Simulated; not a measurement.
The seaborgium ion Sg5+, 101 electrons, occupied as [Rn] 5f14 6d1.

Calculated with a radial shooting solver on a logarithmic mesh with Libxc functionals: scalar-relativistic Kohn-Sham, r2SCAN, spin-polarised, spherical densities, finite nucleus; open shells are filled with parallel spins first (spin-orbit coupling, left out, can overturn this in heavy ions); meta-GGA in the generalised Kohn-Sham scheme; Fermi nuclear charge, rms radius 5.97 fm (estimated from 0.836 A^(1/3) + 0.57 fm).

Energy parts (hartree):
total: -40454.6346
kinetic: 51256.4844
electron-nucleus: -105567.2852
Hartree: 14468.5415
exchange-correlation: -612.3753

Orbitals (lengths in bohr, moments of r in powers of bohr):
[
 {"orbital": "1s down", "occ.": "1", "eigenvalue (hartree)": "-6097.656", "<r^4>": "8.802e-08"},
 {"orbital": "1s up", "occ.": "1", "eigenvalue (hartree)": "-6097.656", "<r^4>": "8.802e-08"},
 {"orbital": "2s up", "occ.": "1", "eigenvalue (hartree)": "-1211.842", "<r^4>": "0.00001112"},
 {"orbital": "2s down", "occ.": "1", "eigenvalue (hartree)": "-1211.840", "<r^4>": "0.00001112"},
 {"orbital": "2p up", "occ.": "3", "eigenvalue (hartree)": "-944.8748", "<r^4>": "0.00001217"},
 {"orbital": "2p down", "occ.": "3", "eigenvalue (hartree)": "-944.8732", "<r^4>": "0.00001217"},
 {"orbital": "3s up", "occ.": "1", "eigenvalue (hartree)": "-321.6230", "<r^4>": "0.0003922"},
 {"orbital": "3s down", "occ.": "1", "eigenvalue (hartree)": "-321.6230", "<r^4>": "0.0003922"},
 {"orbital": "3p up", "occ.": "3", "eigenvalue (hartree)": "-249.5643", "<r^4>": "0.0005381"},
 {"orbital": "3p down", "occ.": "3", "eigenvalue (hartree)": "-249.5643", "<r^4>": "0.0005381"},
 {"orbital": "3d up", "occ.": "5", "eigenvalue (hartree)": "-200.3969", "<r^4>": "0.0004281"},
 {"orbital": "3d down", "occ.": "5", "eigenvalue (hartree)": "-200.3960", "<r^4>": "0.0004281"},
 {"orbital": "4s up", "occ.": "1", "eigenvalue (hartree)": "-90.53575", "<r^4>": "0.007421"},
 {"orbital": "4s down", "occ.": "1", "eigenvalue (hartree)": "-90.53478", "<r^4>": "0.007422"},
 {"orbital": "4p up", "occ.": "3", "eigenvalue (hartree)": "-67.10524", "<r^4>": "0.01133"},
 {"orbital": "4p down", "occ.": "3", "eigenvalue (hartree)": "-67.10460", "<r^4>": "0.01133"},
 {"orbital": "4d up", "occ.": "5", "eigenvalue (hartree)": "-48.27921", "<r^4>": "0.01386"},
 {"orbital": "4d down", "occ.": "5", "eigenvalue (hartree)": "-48.27825", "<r^4>": "0.01386"},
 {"orbital": "4f up", "occ.": "7", "eigenvalue (hartree)": "-30.02853", "<r^4>": "0.01326"},
 {"orbital": "4f down", "occ.": "7", "eigenvalue (hartree)": "-30.02755", "<r^4>": "0.01326"},
 {"orbital": "5s up", "occ.": "1", "eigenvalue (hartree)": "-23.51677", "<r^4>": "0.1153"},
 {"orbital": "5s down", "occ.": "1", "eigenvalue (hartree)": "-23.51344", "<r^4>": "0.1153"},
 {"orbital": "5p up", "occ.": "3", "eigenvalue (hartree)": "-15.91755", "<r^4>": "0.2017"},
 {"orbital": "5p down", "occ.": "3", "eigenvalue (hartree)": "-15.91510", "<r^4>": "0.2017"},
 {"orbital": "5d up", "occ.": "5", "eigenvalue (hartree)": "-9.25507", "<r^4>": "0.3666"},
 {"orbital": "5d down", "occ.": "5", "eigenvalue (hartree)": "-9.25329", "<r^4>": "0.3662"},
 {"orbital": "6s up", "occ.": "1", "eigenvalue (hartree)": "-5.39735", "<r^4>": "2.376"},
 {"orbital": "6s down", "occ.": "1", "eigenvalue (hartree)": "-5.38530", "<r^4>": "2.344"},
 {"orbital": "6p up", "occ.": "3", "eigenvalue (hartree)": "-3.49310", "<r^4>": "5.622"},
 {"orbital": "6p down", "occ.": "3", "eigenvalue (hartree)": "-3.46351", "<r^4>": "5.494"},
 {"orbital": "5f up", "occ.": "7", "eigenvalue (hartree)": "-3.12517", "<r^4>": "1.322"},
 {"orbital": "5f down", "occ.": "7", "eigenvalue (hartree)": "-3.11843", "<r^4>": "1.290"},
 {"orbital": "6d up", "occ.": "1", "eigenvalue (hartree)": "-1.91747", "<r^4>": "19.46"},
 {"orbital": "6d down", "occ.": "0", "eigenvalue (hartree)": "-1.86525", "<r^4>": "19.22"}
]

The highest occupied level is 6d up at -52.177 eV. The spin density at the nucleus is -52.47 e/bohr^3 (1s 0.02, 2s -3.48, 3s 1.80, 4s 3.44, 5s 0.63, 6s -54.87). Summed over all electrons, <r^2> = 40.99 bohr^2, which gives a Langevin (diamagnetic) susceptibility term of -32.5 x 10^-6 cm^3/mol. Spin moment in Bohr magnetons: 1.

The run behind this took 0.23 s (wall time) on one thread (processor not recorded).
